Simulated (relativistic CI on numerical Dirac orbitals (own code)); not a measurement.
# Line list: Electric-dipole lines, Hs⁶¹⁺

Computed by Dirac-Coulomb-Breit CI, separate exchange-only KLI orbitals for each configuration, model QED, unscaled Slater integrals (own radial code, finite nucleus).

Configurations in the expansion (outside the closed core [Ar] 3d10): 4s2 4p6 4d10 4f, 4s2 4p6 4d9 4f2, 4s2 4p5 4d10 4f2, 4s2 4p6 4d10 5s, 4s2 4p4 4d10 4f3, 4s2 4p6 4d10 5p, 4s 4p6 4d10 4f2, 4s2 4p6 4d9 4f 5s, 4s2 4p6 4d8 4f2 5s, 4s2 4p6 4d10 5d, 4s2 4p6 4d9 5s2, 4s2 4p6 4d9 4f 5p, 4s2 4p6 4d10 5f, 4p6 4d10 4f3, 4s2 4p6 4d9 5s 5p, 4s2 4p6 4d10 5g. Levels of other configurations are missing.

```tsv
λ vac (nm)	Lower	Upper	A (s⁻¹)	log gf	S velocity/length
2.2289	4s2 4p6 4d10 4f 2F°_5/2 [1]	4s2 4p6 4d9 4f2 2F_5/2 [91]	1.55e+13	0.84	0.74
2.2408	4s2 4p6 4d10 4f 2F°_7/2 [2]	4s2 4p6 4d9 4f2 2D_5/2 [108]	1.36e+13	0.79	0.73
2.2431	4s2 4p6 4d10 4f 2F°_5/2 [1]	4s2 4p6 4d9 4f2 2D_3/2 [88]	1.30e+13	0.60	0.73
2.2485	4s2 4p6 4d10 4f 2F°_7/2 [2]	4s2 4p6 4d9 4f2 2F_7/2 [106]	1.34e+12	-0.09	0.74
2.2512	4s2 4p6 4d10 4f 2F°_7/2 [2]	4s2 4p6 4d9 4f2 2F_7/2 [105]	1.32e+13	0.90	0.74
2.2818	4s2 4p6 4d10 4f 2F°_7/2 [2]	4s2 4p6 4d9 4f2 2G_9/2 [103]	9.56e+12	0.87	0.74
2.3380	4s2 4p6 4d10 4f 2F°_5/2 [1]	4s2 4p6 4d9 4f2 2G_7/2 [74]	3.88e+12	0.41	0.74
2.3526	4s2 4p6 4d10 4f 2F°_5/2 [1]	4s2 4p6 4d9 4f2 2G_7/2 [71]	2.78e+12	0.27	0.73
2.4584	4s2 4p6 4d10 4f 2F°_5/2 [1]	4s2 4p6 4d9 4f2 4H_7/2 [68]	7.17e+11	-0.28	0.71
2.6150	4s2 4p6 4d9 4f2 4F_5/2 [3]	4s2 4p5 4d10 4f2 4G°_7/2 [112]	6.62e+11	-0.27	0.87
2.6343	4s2 4p6 4d9 4f2 4I_15/2 [52]	4s2 4p5 4d10 4f2 4H°_13/2 [147]	2.27e+12	0.52	0.88
2.6346	4s2 4p6 4d9 4f2 2L_17/2 [23]	4s2 4p5 4d10 4f2 2K°_15/2 [129]	3.25e+12	0.73	0.89
2.6352	4s2 4p6 4d9 4f2 4H_9/2 [7]	4s2 4p5 4d10 4f2 4H°_9/2 [115]	1.08e+12	0.05	0.92
2.6355	4s2 4p6 4d9 4f2 2D_5/2 [8]	4s2 4p5 4d10 4f2 4F°_5/2 [116]	1.11e+12	-0.16	0.87
2.6363	4s2 4p6 4d9 4f2 2K_15/2 [36]	4s2 4p5 4d10 4f2 2I°_13/2 [140]	2.28e+12	0.52	0.89
2.6389	4s2 4p6 4d9 4f2 4I_13/2 [25]	4s2 4p5 4d10 4f2 4H°_11/2 [128]	2.45e+12	0.49	0.89
2.6395	4s2 4p6 4d9 4f2 2K_13/2 [6]	4s2 4p5 4d10 4f2 2I°_11/2 [113]	3.35e+12	0.62	0.89
2.6400	4s2 4p6 4d9 4f2 4G_7/2 [5]	4s2 4p5 4d10 4f2 4G°_7/2 [112]	1.40e+12	0.07	0.91
2.6407	4s2 4p6 4d9 4f2 4K_17/2 [45]	4s2 4p5 4d10 4f2 4I°_15/2 [144]	3.23e+12	0.73	0.89
2.6413	4s2 4p6 4d9 4f2 4K_15/2 [16]	4s2 4p5 4d10 4f2 4I°_13/2 [123]	3.27e+12	0.68	0.89
2.6475	4s2 4p6 4d9 4f2 4I_11/2 [9]	4s2 4p5 4d10 4f2 4H°_9/2 [115]	2.44e+12	0.41	0.89
2.6481	4s2 4p6 4d9 4f2 4H_13/2 [21]	4s2 4p5 4d10 4f2 4G°_11/2 [125]	3.01e+12	0.58	0.89
2.6500	4s2 4p6 4d9 4f2 4F_5/2 [3]	4s2 4p5 4d10 4f2 4G°_5/2 [111]	1.41e+12	-0.05	0.90
2.6510	4s2 4p6 4d9 4f2 4H_13/2 [49]	4s2 4p5 4d10 4f2 4G°_11/2 [145]	2.90e+12	0.56	0.89
2.6515	4s2 4p6 4d9 4f2 2H_11/2 [26]	4s2 4p5 4d10 4f2 2H°_9/2 [127]	1.61e+12	0.23	0.89
2.6517	4s2 4p6 4d9 4f2 4F_9/2 [17]	4s2 4p5 4d10 4f2 4G°_7/2 [121]	1.49e+12	0.10	0.89
2.6529	4s2 4p6 4d9 4f2 4F_3/2 [4]	4s2 4p5 4d10 4f2 4G°_5/2 [111]	1.59e+12	0.00	0.89
2.6554	4s2 4p6 4d9 4f2 4F_9/2 [37]	4s2 4p5 4d10 4f2 4D°_7/2 [136]	2.47e+12	0.32	0.91
2.6556	4s2 4p6 4d9 4f2 2D_5/2 [8]	4s2 4p5 4d10 4f2 4D°_3/2 [114]	1.76e+12	-0.13	0.91
2.6564	4s2 4p6 4d9 4f2 2D_5/2 [14]	4s2 4p5 4d10 4f2 2P°_3/2 [120]	3.86e+12	0.21	0.90
2.6568	4s2 4p6 4d9 4f2 2H_9/2 [13]	4s2 4p5 4d10 4f2 2G°_7/2 [118]	3.04e+12	0.41	0.90
2.6623	4s2 4p6 4d9 4f2 4H_11/2 [32]	4s2 4p5 4d10 4f2 4G°_9/2 [130]	1.91e+12	0.31	0.90
2.6628	4s2 4p6 4d9 4f2 4G_7/2 [11]	4s2 4p5 4d10 4f2 4F°_5/2 [116]	2.11e+12	0.13	0.91
2.6660	4s2 4p6 4d9 4f2 4H_11/2 [19]	4s2 4p5 4d10 4f2 4G°_9/2 [122]	2.02e+12	0.33	0.89
2.6662	4s2 4p6 4d9 4f2 4H_9/2 [7]	4s2 4p5 4d10 4f2 4G°_7/2 [112]	1.81e+12	0.19	0.89
2.6671	4s2 4p6 4d9 4f2 4I_11/2 [9]	4s2 4p5 4d10 4f2 2I°_11/2 [113]	7.78e+11	0.00	0.92
2.6757	4s2 4p6 4d9 4f2 4G_7/2 [5]	4s2 4p5 4d10 4f2 4G°_5/2 [111]	9.74e+11	-0.20	0.89
2.7749	4s2 4p6 4d10 4f 2F°_5/2 [1]	4s2 4p6 4d9 4f2 2G_7/2 [48]	4.25e+11	-0.41	0.71
2.7793	4s2 4p6 4d10 4f 2F°_5/2 [1]	4s2 4p6 4d9 4f2 2G_7/2 [47]	2.00e+12	0.27	0.70
2.7822	4s2 4p6 4d10 4f 2F°_5/2 [1]	4s2 4p6 4d9 4f2 2D_3/2 [46]	1.89e+12	-0.06	0.68
2.7845	4s2 4p6 4d10 4f 2F°_7/2 [2]	4s2 4p6 4d9 4f2 2D_5/2 [64]	8.12e+11	-0.25	0.68
2.8013	4s2 4p6 4d10 4f 2F°_7/2 [2]	4s2 4p6 4d9 4f2 2D_5/2 [63]	9.31e+11	-0.18	0.68
2.8182	4s2 4p6 4d10 4f 2F°_7/2 [2]	4s2 4p6 4d9 4f2 4F_7/2 [62]	1.72e+12	0.21	0.69
2.8418	4s2 4p6 4d10 4f 2F°_5/2 [1]	4s2 4p6 4d9 4f2 4G_5/2 [44]	1.37e+12	0.00	0.69
2.8531	4s2 4p6 4d10 4f 2F°_7/2 [2]	4s2 4p6 4d9 4f2 2H_9/2 [61]	1.05e+12	0.11	0.69
```

Terms are leading LS components. Brackets give the number of a level in order of energy, since labels repeat. The list gives strong lines, with weight on those to low levels, among the lowest 200 of 1911 levels, so that lines to higher ones, which can be the strongest, are missing. Levels whose partners in the same complex of configurations lie outside the list can be far off, and so can their lines. Rates are taken at the computed energies, electric ones in the length gauge. A velocity-to-length ratio far from 1 marks an uncertain rate.

At this charge energies of transitions that change n are usually good to better than 1 %, and those within a shell (Δn = 0) to a few per cent.

LS names give the leading component of a level, which can be under half, so a name can repeat, a term be missing and a line seem to break the LS rules.

The run behind this needed 1.8 s of wall time on one thread (processor not recorded).
